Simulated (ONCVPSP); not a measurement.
# Pseudopotential generation for Rn: ONCV, PBEsol, scalar-relativistic.

ONCVPSP 4.0.1 input, shortened (lines: element, Z, core and valence counts, functional; n l f; lmax; l rc ep ncon nbas qcut; lloc lpopt rc5 dvloc0; l nproj debl; icmod fcfact rcfact), PBEsol, scalar-relativistic:

```
  Rn 86.00   13    2  -116133      upf
    1    0    2.00
    2    0    2.00
    2    1    6.00
    3    0    2.00
    3    1    6.00
    3    2   10.00
    4    0    2.00
    4    1    6.00
    4    2   10.00
    4    3   14.00
    5    0    2.00
    5    1    6.00
    5    2   10.00
    6    0    2.00
    6    1    5.00
    2
    0    1.45    0.00    4    7    3.70
    1    1.90    0.00    4    8    3.90
    2    1.85    0.41    3    6    6.00
    0    5    1.45    0.00
    0    0    3.80
    1    2    3.40
    2    2    3.10
    0    0.00    0.00
```

All-electron outer shells of the reference configuration (PBEsol, scalar-relativistic, ld1.x):

| shell | level (eV) | outermost node (bohr) | outermost maximum (bohr) |
| --- | --- | --- | --- |
| 5p | -137.14 | 0.45 | 0.81 |
| 5d | -55.62 | 0.48 | 0.94 |
| 6s | -30.86 | 0.90 | 1.64 |
| 6p | -15.98 | 1.04 | 2.03 |

Question: Does the generator finish with these settings?

Answer: No. ONCVPSP 4.0.1 stopped with "ERROR pspot: first pseudo wave function has node, program will stop": the optimised pseudo-wave of the first projector has a node, so the radial equation cannot be inverted for a potential. It happened in the d channel.

The ONCVPSP run behind this lasted 1.1 s of wall time on one thread (processor not recorded).
